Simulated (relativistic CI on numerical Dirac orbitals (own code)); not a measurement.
**Bh XCVII: sensitivity of the levels to the model**

Base calculation: Dirac-Coulomb-Breit CI, KLI orbitals optimised for each configuration, a model potential for QED, unscaled Slater integrals.

Configuration list (outside the closed core [Ne]): 3s, 3p, 3d, 4s, 4p, 4d, 4f, 5s, 5p, 5d, 5f, 5g, 6s, 6p, 6d. Levels of other configurations are missing.

The lowest level and the first level of each name with at least 55 % of one term (blank where a level has no safe partner in the second run):

| Level | Base (eV) | Shift (eV) |
| --- | --- | --- |
| 3s ²S1/2 | 0.0 | 0.0 |
| 3p ²P°1/2 | 291.4 | +0.3 |
| 3p ²P°3/2 | 2673.7 | +0.3 |
| 3d ²D3/2 | 2968.2 | -0.5 |
| 3d ²D5/2 | 3424.6 | -0.5 |
| 4s ²S1/2 | 8372.8 | -1.0 |
| 4p ²P°1/2 | 8490.1 | -0.8 |
| 4p ²P°3/2 | 9461.7 | -0.9 |
| 4d ²D3/2 | 9572.8 | -1.2 |
| 4d ²D5/2 | 9770.1 | -1.2 |
| 4f ²F°5/2 | 9821.4 | -1.6 |
| 4f ²F°7/2 | 9908.5 | -1.6 |
| 5s ²S1/2 | 12032.4 | -1.3 |
| 5p ²P°1/2 | 12090.1 | -1.1 |

At this charge energies of transitions that change n are usually good to better than 1 %, and those within a shell (Δn = 0) to a few per cent.

**Question.** One thing was changed in a second run, which moved the levels as shown. Which?
A. QED terms removed
B. configuration mixing switched off
C. Breit term removed
D. one mean potential for all configurations

**Answer.** D. One mean potential for all configurations. One potential for all configurations removes the relaxation of the orbitals, which moves whole configurations and changes the integrals a little.

Run times: of two timed runs behind this, the shorter took 0.37 s of wall time and the longer 0.44 s, on one thread (processor not recorded).
